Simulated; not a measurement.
Total energies of CH3F2GaSe, SMILES `[F][Ga]([F])[CH2][SeH]`.

```xyz
8

F    -2.066   -1.210    0.062
Ga   -1.131    0.250    0.279
F    -2.105    1.691    0.159
C     0.793    0.211    0.472
Se    1.388   -0.147   -1.373
H     1.184    1.197    0.718
H     1.198   -0.530    1.155
H     0.739   -1.463   -1.470
```

Total charge 0; spin multiplicity 1. Correlated methods include outer-core shells of Ga, Se, which these sets cover unevenly. Scalar relativity is left out up to krypton. The geometry is a stationary point of PBE0-D4/def2-TZVP. It is one conformer, not always the lowest. Basis def2-TZVPP, the Gaussian-basis code of the program.

RPA on PBE orbitals: Hartree–Fock energy of these orbitals -4561.69107 Eh, correlation -1.77471 Eh (frozen core).

```
             functional  energy without D4 (Eh)  D4 term (kJ/mol)
            LDA (SPW92)             -4558.11385                 –
                    PBE             -4565.30624             -18.6
                 revPBE             -4565.77860             -49.2
                   BLYP             -4566.27242             -40.0
                 r2SCAN             -4566.07649              -4.3
                 B97M-V             -4565.32033                 –
                   PBE0             -4565.42477             -15.8
                  B3LYP             -4566.28757             -30.4
                r2SCANh             -4566.04891              -4.6
                r2SCAN0             -4566.00980              -5.2
HSE06 (plane-wave form)             -4565.41719             -15.0
                  BHLYP             -4566.06270             -26.5
              CAM-B3LYP             -4566.37731             -16.4
                LC-ωPBE             -4565.49067                 –
                ωB97X-V             -4565.72489                 –
                ωB97M-V             -4565.89437                 –
                 B2PLYP             -4565.32083                 –
               PBE-QIDH             -4564.74709                 –
```

B3LYP takes the VWN-RPA correlation (the form of Gaussian; ORCA's B3LYP/G). HSE06 is the plane-wave form, built on full-range PBE exchange. The double hybrids freeze the cores in their second-order part.

LC-ωPBE has ω = 0.4 bohr⁻¹.

Wall-clock times of runs on this molecule (8 atoms): LC-wPBE/def2-TZVPP single point, 3.5 s; PBE0-D4/def2-TZVPP single point, 4.6 s; B97M-V/def2-TZVPP single point, 11 s; wB97M-V/def2-TZVPP single point, 16 s; PBE0-D4/def2-TZVP relaxation, 1.8 min; PBE0-D4/def2-TZVP vibrational analysis, 3.2 min. They ran on 4 threads of Arm Neoverse V2. The hosts were shared with other jobs. The program was a development build.
